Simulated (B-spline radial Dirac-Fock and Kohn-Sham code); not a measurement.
X-ray emission lines of Db⁸²⁺

System: Db⁸²⁺ in the configuration [Ar] 3d5 (predicted ground configuration).

These are calculated numbers from an atomic code on a B-spline grid; the model is relaxed Dirac-Fock hole states (ΔSCF) with Breit and QED corrections and a finite nucleus. A line energy is the difference of two single-hole energies; the list is a selection of electric-dipole transitions between resolved j subshells. Correlation energy is missing from these numbers.

```
line  energy (eV)  wavelength (Å)
 Kβ1     155516.5        0.079724
 Kβ3     153546.4        0.080747
 Kα1     137573.6        0.090122
 Kα2     130015.4        0.095361
 Lβ3      26462.0         0.46854
 Lβ4      24491.9         0.50623
  Lη      23122.7         0.53620
  Lℓ      15564.5         0.79658
```
